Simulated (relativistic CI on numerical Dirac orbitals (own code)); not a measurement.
# Inner-shell lines of Rf¹⁰¹⁺

These numbers are calculated, not measured: Dirac-Coulomb-Breit CI, orbitals from a KLI potential per configuration, QED by a radiative potential, valence Slater integrals scaled by 0.85 (own radial code, finite nucleus).

CI space: 1s²2s, 1s2s2p, 1s2s3p, 1s2p², 1s2p3p, 1s²2p. Levels of other configurations are missing.

The table holds the strongest lines. The upper levels have an inner-shell vacancy. Auger decay, open to those above the ionisation limit, is not computed, and radiative decays to configurations outside the model are missing too. Absolute energies can be off by a few tenths of a per cent, and at this charge the scaling can make term splittings too narrow, so close lines can change order. LS names give the leading component, which can be well under half, for lower levels too. Brackets number the levels in order of energy.

```tsv
λ (Å)	Upper	Lower	A (s⁻¹)	gA (s⁻¹)
0.0966008	1s2s2p ⁴P°3/2 [4]	1s²2s ²S1/2 [1]	4.90e+16	1.96e+17
0.0965584	1s2p² ⁴P1/2 [6]	1s²2p ²P°1/2 [2]	7.60e+16	1.52e+17
0.0965313	1s2s2p ⁴P°1/2 [5]	1s²2s ²S1/2 [1]	2.89e+16	5.78e+16
0.0964963	1s2p² ²D5/2 [11]	1s²2p ²P°3/2 [3]	5.03e+16	3.02e+17
0.096474	1s2p² ⁴P3/2 [12]	1s²2p ²P°3/2 [3]	4.96e+16	1.98e+17
0.0964532	1s2p² ²P1/2 [13]	1s²2p ²P°3/2 [3]	5.07e+16	1.01e+17
0.0909578	1s2p² ⁴P3/2 [12]	1s²2p ²P°1/2 [2]	3.54e+16	1.42e+17
0.0909393	1s2p² ²P1/2 [13]	1s²2p ²P°1/2 [2]	7.84e+16	1.57e+17
0.09085	1s2s2p ²P°3/2 [9]	1s²2s ²S1/2 [1]	5.63e+16	2.25e+17
0.0908248	1s2p² ²D3/2 [15]	1s²2p ²P°1/2 [2]	4.30e+16	1.72e+17
0.0907992	1s2s2p ²P°1/2 [10]	1s²2s ²S1/2 [1]	7.54e+16	1.51e+17
0.0907839	1s2p² ⁴P5/2 [16]	1s²2p ²P°3/2 [3]	1.98e+16	1.19e+17
0.0907306	1s2p² ²P3/2 [17]	1s²2p ²P°3/2 [3]	1.18e+17	4.70e+17
0.090697	1s2p² ²S1/2 [18]	1s²2p ²P°3/2 [3]	5.90e+16	1.18e+17
0.0906539	1s2s2p ²P°3/2 [14]	1s²2s ²S1/2 [1]	2.19e+16	8.78e+16
0.0802284	1s2p3p ²D5/2 [33]	1s²2p ²P°3/2 [3]	9.90e+15	5.94e+16
0.0791649	1s2p3p ²D3/2 [29]	1s²2p ²P°1/2 [2]	1.32e+16	5.28e+16
0.0790632	1s2s3p ²P°3/2 [26]	1s²2s ²S1/2 [1]	1.38e+16	5.53e+16
0.0789932	1s2p3p ⁴P5/2 [39]	1s²2p ²P°3/2 [3]	1.32e+16	7.92e+16
0.0789759	1s2p3p ²D5/2 [41]	1s²2p ²P°3/2 [3]	9.39e+15	5.63e+16
```

Time and hardware: the calculation behind this took 0.71 s of wall time on one thread (processor not recorded).
